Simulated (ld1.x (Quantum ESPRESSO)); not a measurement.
## Before and after: TM potential for americium

* Element: Am (Z = 95)
* Generator: ld1.x (Quantum ESPRESSO) 7.5
* Type: norm-conserving Troullier–Martins (Kleinman–Bylander form)
* Functional: BLYP
* Relativity: scalar-relativistic
* Frozen core: [Xe] 4f14 5d10
* Valence charge: 17
* Reference configuration: 5f7 6s2 6p6 6d0 7s0 7p0 (charge +2)
* Partial waves: 6p (bound): rc 1.75 bohr; 6d (bound, empty): rc 3.15 bohr; 5f (bound): rc 1.15 bohr; 6s (bound): rc 2.00 bohr
* Local potential: the s channel
* Core correction: a·sin(br)/r model core inside 1.00 bohr

All-electron outer shells of the reference configuration (BLYP, scalar-relativistic, ld1.x):

```csv
shell,level (eV),outermost node (bohr),outermost maximum (bohr)
5p,-246.10,0.39,0.67
5d,-124.50,0.41,0.75
6s,-64.37,0.73,1.26
6p,-36.32,0.83,1.52
5f,-15.90,0.41,0.96
7s,-15.00,1.64,3.11
6d,-13.21,1.00,2.27
7p,-9.97,2.08,4.04
```

Change: reference 5f6.5 6s2 6p6 6d0.5 7s2 7p0 (7s counted twice).

Cutoffs: the cutoffs (Ry, on a coarse ladder) from which the occupation-weighted sum of valence levels, in a spherical-Bessel basis at the reference potential, stays within 10 and 1 mRy of its value at 400 Ry; they do not see the model core or the augmentation charge, which bear on the density cutoff. Errors are all-electron minus pseudo energies relative to the spin-unpolarised reference configuration.

Problem. What does the change do?

Solution. The potential gets neither clearly harder nor softer (160 Ry and 180 Ry → 160 Ry and 180 Ry); the miss of the reference levels goes from 0.00 to 0.74 eV; the number of tests that count goes from 7 to 6; neither file shows a bound ghost at the reference potential, the only one tested. In the changed file ld1.x takes every shell without a wave as core, so the model core holds the 7s electrons as well and exchange and correlation see them twice. This cancels in the reference configuration, but the file is broken for other ones, and its errors say nothing about a proper core correction.

| quantity | base | changed |
| --- | --- | --- |
| cutoff, loose | 160 Ry | 160 Ry |
| cutoff, tight | 180 Ry | 180 Ry |
| bound ghosts | none | none |
| largest miss of a reference level, eV | 0.00 | 0.74 |
| tests counted (converged, no solver errors) | 7 of 7 | 6 of 7 |
| s: phases at 3.41 bohr within 0.05 rad from the reference energy up to (Ry; the scan ends near 5) | -1.8 | -0.9 |
| p: phases at 3.41 bohr within 0.05 rad from the reference energy up to (Ry; the scan ends near 5) | -0.7 | 0.2 |
| d: phases at 3.41 bohr within 0.05 rad from the reference energy up to (Ry; the scan ends near 5) | 0.9 | 1.8 |
| f: phases at 3.41 bohr within 0.05 rad from the reference energy up to (Ry; the scan ends near 5) | 0.2 | 1.1 |

Changed file: Tests not counted: 5f7 6s2 6p6 6d0 7s2 7p0 (pseudo-atom not self-consistent, printed error -2151 eV). These tests converged, but a pseudo level misses the all-electron one widely, so the file describes the atom poorly there or has found another state: 5f7 6s2 6p6 6d0 7s1 7p0: 7s by 4.6 eV; 5f7 6s2 6p6 6d0 7s0 7p0: empty 7s by 7.5 eV; 5f6 6s2 6p6 6d0 7s0 7p0: empty 7s by 2.9 eV.

The phases are scanned on a grid, which can step over a narrow ghost, so a range of agreement may be shorter than given.

Timing: of two timed runs behind this, the shorter needed 3.5 s of wall time and the longer 9.8 s, on one thread (processor not recorded).
